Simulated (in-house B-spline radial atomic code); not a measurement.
Whole-atom quantities along the 111-electron series, configuration [Rn] 5f14 6d10 7s1. Breit and QED terms are first order and not part of the total energy; the density at the nucleus is averaged over the nuclear charge. Computed with an all-electron radial atomic-structure program (B-spline basis): Dirac-Hartree-Fock, average of the configuration, finite nuclei.

For ions that NIST doesn't list, the configuration is carried over from the isoelectronic series.

| ion | Z | E/Z² (Eh) | Σ<r²> (bohr²) | n(0)/Z³ (bohr⁻³) | Lamb diamagnetic shielding (ppm) | repulsion over attraction | Breit energy (eV) | vacuum polarisation (eV) | Dirac less non-relativistic energy (Eh) |
| --- | --- | --- | --- | --- | --- | --- | --- | --- | --- |
| Rg | 111 | -3.7473 | 77.781 | 19.421 | 20355.3 | 0.12488 | 2025.68 | -738.56 | -6094.35 |
| Cn+ | 112 | ? | ? | ? | ? | ? | ? | ? | ? |
| Fl3+ | 114 | -3.8253 | 55.76 | 23.288 | 21644.6 | 0.12093 | 2256.84 | -903.95 | -7023.81 |
| Mc4+ | 115 | ? | ? | ? | ? | ? | ? | ? | ? |
| Lv5+ | 116 | -3.8794 | 47.907 | 26.438 | 22569.9 | 0.11808 | 2425.34 | -1037.01 | -7718.5 |
| Ts6+ | 117 | -3.9071 | 44.83 | 28.215 | 23055.4 | 0.1166 | 2514.35 | -1111.63 | -8090.75 |
| Og7+ | 118 | -3.9353 | 42.141 | 30.135 | 23557.5 | 0.11509 | 2606.74 | -1192.23 | -8480.69 |

Q: Fill in the row of Cn+.

A: E/Z² (Eh): -3.7729; Σ<r²> (bohr²): 67.896; n(0)/Z³ (bohr⁻³): 20.612; Lamb diamagnetic shielding (ppm): 20773.3; repulsion over attraction: 0.12362; Breit energy (eV): 2100.04; vacuum polarisation (eV): -789.66; Dirac less non-relativistic energy (Eh): -6390.19.

Q: Fill in the row of Mc4+.

A: E/Z² (Eh): -3.8522; Σ<r²> (bohr²): 51.489; n(0)/Z³ (bohr⁻³): 24.843; Lamb diamagnetic shielding (ppm): 22100.8; repulsion over attraction: 0.11952; Breit energy (eV): 2339.62; vacuum polarisation (eV): -968.25; Dirac less non-relativistic energy (Eh): -7363.58.

Q: With what power of Z does the column «Breit energy (eV)» change over this range?

A: A fit of the logarithm of its size against log Z from Z = 111 to 118 has slope 4.12.

Cost: 14 timed runs behind this took 0.11 to 2.5 s of wall time each (median 0.93 s), on one thread (processor not recorded).
